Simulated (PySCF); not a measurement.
Isomers of C5H12Si, mass 100.071 u with the commonest isotopes. Computed with PBE0-D3(BJ)/def2-SVP geometry optimisation, gas phase (PySCF 2.14.0). One conformer each, none proved a minimum here; rigid rotors.

Problem. Order these by rotational constant A, smallest first.
A. `[CH3:1][C@H:2]1[CH2:3][Si@@H:4]([CH3:5])[CH2:6]1` with C1–C2–C3–Si4 149°, C2–C3–Si4–C5 -137°, C3–Si4–C6–C2 19°, C1–C2–C6–Si4 -149°
B. `[CH3:1]/[CH:2]=[C:3](/[CH3:4])[CH2:5][SiH3:6]` with C2–C3–C5–Si6 88°
C. `[CH2:1]=[CH:2][SiH2:3][CH2:4][CH2:5][CH3:6]` with C1–C2–Si3–C4 123°, C2–Si3–C4–C5 179°, Si3–C4–C5–C6 180°
D. `[CH3:1][C@H:2]1[CH2:3][Si@H:4]([CH3:5])[CH2:6]1` with C1–C2–C3–Si4 99°, C2–C3–Si4–C5 134°, C3–Si4–C6–C2 -16°, C1–C2–C6–Si4 -99°
E. `[CH3:1][CH2:2][CH:3]1[CH2:4][SiH2:5][CH2:6]1` with C1–C2–C3–C4 179°, C2–C3–C4–Si5 149°, C3–C4–Si5–C6 -19°, C4–Si5–C6–C3 18°, C2–C3–C6–Si5 -148°
F. `[CH3:1][C@H:2]1[CH2:3][C@@H:4]([SiH3:5])[CH2:6]1` with C1–C2–C3–C4 142°, C2–C3–C4–Si5 -141°, C3–C4–C6–C2 19°, C1–C2–C6–C4 -142°
G. `[CH3:1][CH:2]([CH3:3])[SiH:4]1[CH2:5][CH2:6]1` with C1–C2–Si4–C5 88°

Solution. B (3216 MHz), G (5084 MHz), D (6174 MHz), A (6392 MHz), E (6847 MHz), F (7044 MHz), C (9525 MHz).

Problem. Order these by out-of-plane moment Σ m c² = (Ia + Ib − Ic)/2, largest first.
A. `[CH3:1][C@H:2]1[CH2:3][Si@H:4]([CH3:5])[CH2:6]1` with C1–C2–C3–Si4 99°, C2–C3–Si4–C5 134°, C3–Si4–C6–C2 -16°, C1–C2–C6–Si4 -99°
B. `[CH3:1][CH:2]([CH3:3])[SiH:4]1[CH2:5][CH2:6]1` with C1–C2–Si4–C5 88°
C. `[CH3:1]/[CH:2]=[C:3](/[CH3:4])[CH2:5][SiH3:6]` with C2–C3–C5–Si6 88°
D. `[CH3:1][C@H:2]1[CH2:3][Si@@H:4]([CH3:5])[CH2:6]1` with C1–C2–C3–Si4 149°, C2–C3–Si4–C5 -137°, C3–Si4–C6–C2 19°, C1–C2–C6–Si4 -149°
E. `[CH3:1][CH2:2][CH:3]1[CH2:4][SiH2:5][CH2:6]1` with C1–C2–C3–C4 179°, C2–C3–C4–Si5 149°, C3–C4–Si5–C6 -19°, C4–Si5–C6–C3 18°, C2–C3–C6–Si5 -148°
F. `[CH2:1]=[CH:2][SiH2:3][CH2:4][CH2:5][CH3:6]` with C1–C2–Si3–C4 123°, C2–Si3–C4–C5 179°, Si3–C4–C5–C6 180°
G. `[CH3:1][C@H:2]1[CH2:3][C@@H:4]([SiH3:5])[CH2:6]1` with C1–C2–C3–C4 142°, C2–C3–C4–Si5 -141°, C3–C4–C6–C2 19°, C1–C2–C6–C4 -142°

Solution. A (30.73 u·Å²), D (28.42 u·Å²), G (27.65 u·Å²), C (24.97 u·Å²), B (23.82 u·Å²), F (16.22 u·Å²), E (14.29 u·Å²).

Problem. Order these by dipole moment, largest first.
A. `[CH3:1]/[CH:2]=[C:3](/[CH3:4])[CH2:5][SiH3:6]` with C2–C3–C5–Si6 88°
B. `[CH3:1][C@H:2]1[CH2:3][C@@H:4]([SiH3:5])[CH2:6]1` with C1–C2–C3–C4 142°, C2–C3–C4–Si5 -141°, C3–C4–C6–C2 19°, C1–C2–C6–C4 -142°
C. `[CH3:1][CH:2]([CH3:3])[SiH:4]1[CH2:5][CH2:6]1` with C1–C2–Si4–C5 88°

Solution. B (1.11 D), C (0.82 D), A (0.65 D).

| SMILES | point group | Ia (u·Å²) | Ib (u·Å²) | Ic (u·Å²) | κ | μa (D) | μb (D) | μc (D) |
| --- | --- | --- | --- | --- | --- | --- | --- | --- |
| C/C=C(/C)C[SiH3] | C1 | 157.16 | 252.88 | 360.11 | -0.34 | 0.41 | 0.17 | 0.48 |
| CC(C)[SiH]1CC1 | Cs | 99.41 | 289.14 | 340.91 | -0.85 | 0.74 | 0.01 | 0.36 |
| C[C@H]1C[Si@H](C)C1 | Cs | 81.86 | 285.63 | 306.03 | -0.95 | 0.41 | 0.00 | 0.48 |
| C[C@H]1C[Si@@H](C)C1 | Cs | 79.06 | 306.42 | 328.64 | -0.95 | 0.24 | 0.00 | 0.51 |
| C[C@H]1C[C@@H]([SiH3])C1 | Cs | 71.74 | 353.98 | 370.42 | -0.98 | 1.01 | 0.00 | 0.47 |
| C=C[SiH2]CCC | C1 | 53.06 | 509.41 | 530.03 | -0.99 | 0.13 | 0.73 | 0.04 |
| CCC1C[SiH2]C1 | C1 | 73.81 | 316.64 | 361.86 | -0.93 | 0.56 | 0.12 | 0.10 |

Run times: 7 timed runs behind this (PBE0-D3(BJ)/def2-SVP geometry optimisation; inputs of 18 atoms) took 34 s to 2 min of wall time each (median 96 s), on one thread of Arm Neoverse V1 (where recorded). Some hosts were shared with other jobs, which can slow a run.
